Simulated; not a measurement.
Reactions of C2H6NOSb, SMILES `C=NC[O][SbH2]`.

Computed with an electronic-structure code on PBE0-D4/def2-TZVP structures; ΔE is electronic, products minus reactants. CBS: MP2 limit from def2 TZ/QZ plus the TZ coupled-cluster correction, frozen cores. This one scheme is used for every species. Double bonds are as drawn, so ΔE can hold a change between cis and trans. DFT in def2-TZVPP. B3LYP here is the variant with VWN-RPA as its local correlation; programs differ in this. Elements past krypton have def2 core potentials. For I, Sb, Te outer-core shells are correlated without core-valence functions, which leaves a few kJ/mol of doubt a bond. Each species was taken in one conformer, which may not be the lowest.

| reaction | B3LYP-D4 (eV) | CCSD(T)/CBS(def2) (eV) |
| --- | --- | --- |
| `C=NC[O][SbH2]` + silanol → `[SiH3][O][SbH2]` + `C=NCO` | -0.05 | -0.04 |
| `C=NC[O][SbH2]` + `CS[SiH3]` → `C[S][SbH2]` + `C=NCO[SiH3]` | -0.79 | -0.77 |
| `C=NC[O][SbH2]` + `C/C(O)=N\[SiH3]` → `C/C(O)=[N]\[SbH2]` + `C=NCO[SiH3]` | -0.20 | -0.25 |
| `C=NC[O][SbH2]` + HI → `[SbH2][I]` + `C=NCO` | -0.90 | -0.93 |
| `C=NC[O][SbH2]` + `C=C=N` → `C=C=[N][SbH2]` + `C=NCO` | -0.03 | -0.03 |
| `C=NC[O][SbH2]` + CH₃SH → `C[S][SbH2]` + `C=NCO` | -0.40 | -0.42 |
| `C=NC[O][SbH2]` + `NCO[SiH3]` → `NC[O][SbH2]` + `C=NCO[SiH3]` | -0.02 | -0.02 |
| `C=NC[O][SbH2]` + `[SiH3][TeH]` → `[SbH2][TeH]` + `C=NCO[SiH3]` | -1.16 | -1.13 |
| `C=NC[O][SbH2]` + `CN(C)[SiH3]` → `C[N](C)[SbH2]` + `C=NCO[SiH3]` | -0.10 | -0.16 |
| `C=NC[O][SbH2]` + H–F → `C=NCF` + `[OH][SbH2]` | -0.06 | 0.04 |

Largest T1 diagnostic: 0.015, for `C=C=[N][SbH2]`.

Wall-clock times of runs on species here (2 to 13 atoms): PBE0-D4/def2-TZVPP single point (23 runs), 0.15 to 6 s each; B3LYP-D4/def2-TZVPP single point (23 runs), 0.25 to 7.5 s each; PBE0-D4/def2-TZVP vibrational analysis (20 runs), 1.2 s to 7.9 min each; CCSD(T)/def2-TZVPP single point (23 runs), 0.25 s to 7.1 min each. They ran on 2 to 4 threads of various Arm Neoverse and Intel Xeon processors (where recorded). Some hosts were shared, so the times are rough. The program was a development build.
